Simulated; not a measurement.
Reactions of C2H8GeO, SMILES `CC[O][GeH3]`.

Computed with an electronic-structure code on PBE0-D4/def2-TZVP structures; ΔE is electronic, products minus reactants. CCSD(T)/CBS is the MP2 limit (def2-TZVPP, def2-QZVPP) plus CCSD(T) − MP2 in def2-TZVPP, frozen cores. This one scheme is used for every species, atoms too. DFT in def2-TZVPP. B3LYP here is the variant with VWN-RPA as its local correlation; programs differ in this. No spin–orbit coupling; open shells (•) take unrestricted orbitals. Spin–orbit coupling would lower the free atoms: a little for C, O; clearly for Ge. def2 core potentials past Kr. Bonds to Ge, Hf are less sure, by a few kJ/mol each and by 10 to 20 or more in all where they break to atoms, as the def2 sets lack core-valence functions. Scalar relativity is left out up to krypton. One conformer a species, not always the lowest. Close contacts that the SMILES don't draw, and that count in the energies: H···Hf 2.70 Å in `C[S][Hf]([F])([F])[F]`; Cl···B 2.08 Å in `BC(C)(F)Cl`; Cl···B 2.11 Å in `B[C](F)(Cl)[GeH3]`.

```
                                                                        reaction  B3LYP-D4 (kJ/mol)
         `CC[O][GeH3]` + `C#[C][Al]([F])[Cl]` → `[F][Al]([Cl])[GeH3]` + `C#COCC`                116
                                            `CC[O][GeH3]` → `[OH][GeH3]` + `C=C`                 66
                                               `CC[O][GeH3]` → `C[O][GeH2][CH3]`                -24
                         `CC[O][GeH3]` + `N[SiH2]S` → `N[SiH2][S][GeH3]` + `CCO`                -27
`CC[O][GeH3]` + `[F][Hf]([F])([F])[SH]` → `C[S][Hf]([F])([F])[F]` + `C[O][GeH3]`                 30
                                          `CC[O][GeH3]` → 2 C• + Ge• + 8 H• + O•               4168
                 `CC[O][GeH3]` + `[AlH2][GeH3]` → `[GeH3][GeH3]` + `CC[O][AlH2]`               -126
                     `CC[O][GeH3]` + `BC(C)(F)Cl` → `B[C](F)(Cl)[GeH3]` + `CCOC`                108
                               `CC[O][GeH3]` + `N=C=O` → `O=C=[N][GeH3]` + `CCO`                -15
                                         `CC[O][GeH3]` + H₂ → `C[O][GeH3]` + CH₄                -57
```

(1) Give the CCSD(T)/CBS values in the same order. (Best estimate.)

Largest T1 diagnostic: 0.018, for `N=C=O`.

## Answers

(1) Computed: 132, 66, -27, -30, 31, 4188, -122, 109, -18, -53 kJ/mol.

Wall-clock times of runs on species here (2 to 12 atoms): PBE0-D4/def2-TZVPP single point (23 runs), 0.05 to 11 s each on 2 to 4 threads; CCSD(T)/def2-QZVPP single point (7 runs), 0.15 to 29 s each on 2 to 4 threads, plus one NVIDIA H100 GPU for 3 of the runs; MP2/def2-QZVPP single point (16 runs), 4.6 to 70 s each on 2 to 4 threads, plus one NVIDIA H100 GPU for one of the runs; PBE0-D4/def2-TZVP vibrational analysis (20 runs), 0.15 s to 6.4 min each on 2 to 4 threads, plus one NVIDIA H100 GPU for one of the runs. They ran on various AMD EPYC, Arm Neoverse and Intel Xeon processors (where recorded). Some hosts and some GPUs were shared, so the times are rough. The program was a development build.
